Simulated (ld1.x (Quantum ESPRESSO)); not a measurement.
Pseudopotential generation for Sr (Z = 38): TM, PBE, scalar-relativistic.

The input file (ld1.x (Quantum ESPRESSO) 7.5):

```
&input
   title='Sr', zed=38., rel=1, dft='PBE', iswitch=3,
   config='[Kr] 4d0 5s2 5p0',
   nld=3, rlderiv=3.85, eminld=-2.0, emaxld=5.0, deld=0.02
 /
 &inputp
   pseudotype=2, tm=.true., lloc=-1, rcloc=2.60,
   nlcc=.true., new_core_ps=.true.,
   file_pseudopw='Sr.UPF', file_wfcaegen='ae.wfc', file_wfcncgen='nc.wfc', file_beta='beta', file_chi='chi'
 /
3
5S  1  0   2.00   0.00  3.10  3.10  0.0
5P  2  1   0.00   0.00  3.55  3.55  0.0
4D  3  2   0.00   0.00  2.90  2.90  0.0
 &test
   configts(1)='4d0 5s2 5p0'
 /
```

Command:

```bash
ld1.x < Sr.in > Sr.out
```

The program printed (shortened: banner, matrices, multipoles, cross overlaps and the repeated all-electron block are left out):

```
Program LD1 v.7.5
     --------------------------- All-electron run ----------------------------

     Sr
     scalar relativistic calculation

     atomic number is 38.00
     dft =PBE   lsd =0 sic =0 latt =0  beta=0.20 tr2=1.0E-14
     Exchange-correlation= PBE
                           (   1   4   3   4   0   0   0)
     mesh =1221 r(mesh) = 100.72700 a.u. xmin = -7.00 dx = 0.01250
     1 Ry =  13.60569312 eV, c = 137.03599908

     n l     nl                  e(Ry)          e(Ha)          e(eV)
     1 0     1S 1( 2.00)     -1171.3786      -585.6893    -15937.4181
     2 0     2S 1( 2.00)      -158.6122       -79.3061     -2158.0285
     2 1     2P 1( 6.00)      -140.9331       -70.4665     -1917.4921
     3 0     3S 1( 2.00)       -24.5324       -12.2662      -333.7798
     3 1     3P 1( 6.00)       -18.8270        -9.4135      -256.1538
     4 0     4S 1( 2.00)        -3.0061        -1.5030       -40.9001
     4 1     4P 1( 6.00)        -1.6774        -0.8387       -22.8219
     3 2     3D 1(10.00)        -9.4090        -4.7045      -128.0157
     4 2     4D 1( 0.00)        -0.0942        -0.0471        -1.2814
     5 0     5S 1( 2.00)        -0.2592        -0.1296        -3.5260
     5 1     5P 1( 0.00)        -0.0944        -0.0472        -1.2843

     final scf error:  6.2E-15 reached in  32 iterations

     Etot =   -6358.990249 Ry,   -3179.495124 Ha,  -86518.469900 eV

     Ekin =    6521.055645 Ry,    3260.527822 Ha,   88723.481941 eV
     Encl =  -15314.343636 Ry,   -7657.171818 Ha, -208362.259894 eV
     Eh   =    2644.142363 Ry,    1322.071181 Ha,   35975.389561 eV
     Exc  =    -209.844620 Ry,    -104.922310 Ha,   -2855.081508 eV

     normalization and overlap integrals

     s(1S/1S) =  1.000000  <r> =   0.0392  <r2> =    0.0021  r(max) =   0.0257
     s(2S/2S) =  1.000000  <r> =   0.1725  <r2> =    0.0351  r(max) =   0.1459
     s(2P/2P) =  1.000000  <r> =   0.1504  <r2> =    0.0277  r(max) =   0.1165
     s(3S/3S) =  1.000000  <r> =   0.4920  <r2> =    0.2779  r(max) =   0.4382
     s(3P/3P) =  1.000000  <r> =   0.4985  <r2> =    0.2901  r(max) =   0.4328
     s(4S/4S) =  1.000000  <r> =   1.3570  <r2> =    2.0936  r(max) =   1.1911
     s(4P/4P) =  1.000000  <r> =   1.5674  <r2> =    2.8342  r(max) =   1.3330
     s(3D/3D) =  1.000000  <r> =   0.4983  <r2> =    0.3028  r(max) =   0.3772
     s(4D/4D) =  1.000000  <r> =   3.5366  <r2> =   16.3130  r(max) =   2.1168
     s(5S/5S) =  1.000000  <r> =   4.3329  <r2> =   21.4037  r(max) =   3.7151
     s(5P/5P) =  1.000000  <r> =   5.9219  <r2> =   40.4549  r(max) =   4.8303

     ------------------------ End of All-electron run ------------------------

     --------------------- Generating NC pseudopotential ---------------------

      Generating local potential from pseudized AE potential:
      Matching radius rcloc =   2.6000

      Local pseudo, rcloc= 2.618 Estimated cut-off energy=     3.62 Ry

      Computing core charge for nlcc:

       r > 2.68 : true rho core
      Core charge pseudized with two Bessel functions
      Integrated core pseudo-charge :   6.33

      Wfc   5S  rcut= 3.119  Using Troullier-Martins method

      Wfc   5P  rcut= 3.534  Using Troullier-Martins method

      Wfc   4D  rcut= 2.893  Using Troullier-Martins method

     ------------------- End of pseudopotential generation -------------------

     Computing logarithmic derivative in   3.83314
     Computing logarithmic derivative in   3.83314
     Computing the partial wave expansion
     R is outside the sphere for l=    0 j= 0.00
     R is outside the sphere for l=    1 j= 0.00
     R is outside the sphere for l=    2 j= 0.00

     ---------------------- Testing the pseudopotential ----------------------

     Sr
     scalar relativistic calculation

     atomic number is 38.00   valence charge is  2.00
     dft =PBE   lsd =0 sic =0 latt =0  beta=0.20 tr2=1.0E-14
     mesh =1221 r(mesh) = 100.72700 xmin = -7.00 dx = 0.01250

     n l     nl             e AE (Ry)        e PS (Ry)    De AE-PS (Ry)
     3 2     4D   1( 0.00)       -0.09418       -0.09418       -0.00000
     1 0     5S   1( 2.00)       -0.25916       -0.25916        0.00000
     2 1     5P   1( 0.00)       -0.09440       -0.09440       -0.00000

     eps = 6.3E-17  iter =  4

     Etot =   -6358.990249 Ry,   -3179.495124 Ha,  -86518.469900 eV
     Etotps =    -6.709384 Ry,      -3.354692 Ha,     -91.285826 eV

     Ekin =       0.283290 Ry,       0.141645 Ha,       3.854355 eV
     Encl =      -2.125749 Ry,      -1.062874 Ha,     -28.922283 eV
     Ehrt =       0.831008 Ry,       0.415504 Ha,      11.306435 eV
     Ecxc =      -6.082327 Ry,      -3.041163 Ha,     -82.754268 eV
     (Ecc =      -5.463808 Ry,      -2.731904 Ha,     -74.338901 eV)
     Epseu=       0.384393 Ry,       0.192197 Ha,       5.229935 eV

     ---------------------- End of pseudopotential test ----------------------
```

Note: ghost state, extra bound levels that the all-electron valence spectrum of the same l lacks: s at -10.8 eV. A true bound ghost makes a file unfit for plane-wave use.

Generation and configuration tests took about 1.2 s on one core of a shared server CPU.

Transferability test of the new file with ld1.x, input:

```
&input
   title='Sr', zed=38., rel=1, dft='PBE', iswitch=2,
   config='[Kr] 4d0 5s2 5p0'
 /
 &test
   file_pseudo='Sr.UPF', nconf=8,
   configts(1)='4d0 5s2 5p0',
   configts(2)='4d0 5s1 5p0',
   configts(3)='4d0 5s1.5 5p0',
   configts(4)='4d0 5s1 5p1',
   configts(5)='4d1 5s0 5p0',
   configts(6)='4d0.5 5s1.5 5p0',
   configts(7)='4d0 5s0 5p1',
   configts(8)='4d1 5s1 5p0'
 /
```

```bash
ld1.x < Sr.test.in > Sr.test.out
```

Pseudopotential blocks of its output, shortened (energy terms left out):

```
     ---------------------- Testing the pseudopotential ----------------------

     n l     nl             e AE (Ry)        e PS (Ry)    De AE-PS (Ry)
     3 2     4D   1( 0.00)       -0.09418       -0.09418       -0.00000
     1 0     5S   1( 2.00)       -0.25916       -0.25916       -0.00000
     2 1     5P   1( 0.00)       -0.09440       -0.09440       -0.00000

     eps = 8.2E-16  iter =  3

     Etot =   -6358.990249 Ry,   -3179.495124 Ha,  -86518.469900 eV
     Etotps =    -6.709384 Ry,      -3.354692 Ha,     -91.285824 eV

     ---------------------- End of pseudopotential test ----------------------

          ---------------------- Testing the pseudopotential ----------------------

     n l     nl             e AE (Ry)        e PS (Ry)    De AE-PS (Ry)
     3 2     4D   1( 0.00)       -0.49904       -0.50348        0.00444
     1 0     5S   1( 1.00)       -0.61357       -0.61532        0.00175
     2 1     5P   1( 0.00)       -0.39857       -0.40244        0.00387

     eps = 1.3E-16  iter =  7

     Etot =   -6358.557701 Ry,   -3179.278851 Ha,  -86512.584789 eV
     Etotps =    -6.276051 Ry,      -3.138026 Ha,     -85.390027 eV
     dEtot_ae =       0.432548 Ry
     dEtot_ps =       0.433333 Ry,   Delta E=      -0.000785 Ry

     ---------------------- End of pseudopotential test ----------------------

          ---------------------- Testing the pseudopotential ----------------------

     n l     nl             e AE (Ry)        e PS (Ry)    De AE-PS (Ry)
     3 2     4D   1( 0.00)       -0.28596       -0.28775        0.00180
     1 0     5S   1( 1.50)       -0.43071       -0.43141        0.00070
     2 1     5P   1( 0.00)       -0.24050       -0.24114        0.00064

     eps = 7.5E-16  iter =  7

     Etot =   -6358.818329 Ry,   -3179.409165 Ha,  -86516.130813 eV
     Etotps =    -6.537297 Ry,      -3.268648 Ha,     -88.944453 eV
     dEtot_ae =       0.171920 Ry
     dEtot_ps =       0.172088 Ry,   Delta E=      -0.000168 Ry

     ---------------------- End of pseudopotential test ----------------------

          ---------------------- Testing the pseudopotential ----------------------

     n l     nl             e AE (Ry)        e PS (Ry)    De AE-PS (Ry)
     3 2     4D   1( 0.00)       -0.15954       -0.16105        0.00151
     1 0     5S   1( 1.00)       -0.30726       -0.30717       -0.00009
     2 1     5P   1( 1.00)       -0.13417       -0.13375       -0.00042

     eps = 7.7E-15  iter =  7

     Etot =   -6358.821266 Ry,   -3179.410633 Ha,  -86516.170764 eV
     Etotps =    -6.540106 Ry,      -3.270053 Ha,     -88.982675 eV
     dEtot_ae =       0.168983 Ry
     dEtot_ps =       0.169278 Ry,   Delta E=      -0.000295 Ry

     ---------------------- End of pseudopotential test ----------------------

          ---------------------- Testing the pseudopotential ----------------------

     n l     nl             e AE (Ry)        e PS (Ry)    De AE-PS (Ry)
     3 2     4D   1( 1.00)       -0.40920       -0.40298       -0.00623  !
     1 0     5S   1( 0.00)       -0.55275       -0.55426        0.00151
     2 1     5P   1( 0.00)       -0.35334       -0.35618        0.00284

     eps = 9.0E-15  iter =  8

     Etot =   -6358.428050 Ry,   -3179.214025 Ha,  -86510.820795 eV
     Etotps =    -6.142638 Ry,      -3.071319 Ha,     -83.574848 eV
     dEtot_ae =       0.562199 Ry
     dEtot_ps =       0.566746 Ry,   Delta E=      -0.004547 Ry

     ---------------------- End of pseudopotential test ----------------------

          ---------------------- Testing the pseudopotential ----------------------

     n l     nl             e AE (Ry)        e PS (Ry)    De AE-PS (Ry)
     3 2     4D   1( 0.50)       -0.07617       -0.07365       -0.00253
     1 0     5S   1( 1.50)       -0.24765       -0.24800        0.00035
     2 1     5P   1( 0.00)       -0.09002       -0.09104        0.00102

     eps = 3.0E-15  iter =  7

     Etot =   -6358.906033 Ry,   -3179.453017 Ha,  -86517.324087 eV
     Etotps =    -6.624277 Ry,      -3.312138 Ha,     -90.127878 eV
     dEtot_ae =       0.084216 Ry
     dEtot_ps =       0.085107 Ry,   Delta E=      -0.000892 Ry

     ---------------------- End of pseudopotential test ----------------------

          ---------------------- Testing the pseudopotential ----------------------

     n l     nl             e AE (Ry)        e PS (Ry)    De AE-PS (Ry)
     3 2     4D   1( 0.00)       -0.56456       -0.55218       -0.01238  !
     1 0     5S   1( 0.00)       -0.66104       -0.65213       -0.00891  !
     2 1     5P   1( 1.00)       -0.44458       -0.44091       -0.00367

     eps = 9.7E-16  iter = 11

     Etot =   -6358.341830 Ry,   -3179.170915 Ha,  -86509.647715 eV
     Etotps =    -6.063759 Ry,      -3.031879 Ha,     -82.501642 eV
     dEtot_ae =       0.648419 Ry
     dEtot_ps =       0.645626 Ry,   Delta E=       0.002793 Ry

     ---------------------- End of pseudopotential test ----------------------

          ---------------------- Testing the pseudopotential ----------------------

     n l     nl             e AE (Ry)        e PS (Ry)    De AE-PS (Ry)
     3 2     4D   1( 1.00)       -0.06696       -0.06512       -0.00184
     1 0     5S   1( 1.00)       -0.24182       -0.24391        0.00209
     2 1     5P   1( 0.00)       -0.08957       -0.09234        0.00277

     eps = 6.3E-15  iter = 12

     Etot =   -6358.819402 Ry,   -3179.409701 Ha,  -86516.145411 eV
     Etotps =    -6.535849 Ry,      -3.267925 Ha,     -88.924757 eV
     dEtot_ae =       0.170847 Ry
     dEtot_ps =       0.173535 Ry,   Delta E=      -0.002688 Ry

     ---------------------- End of pseudopotential test ----------------------
```
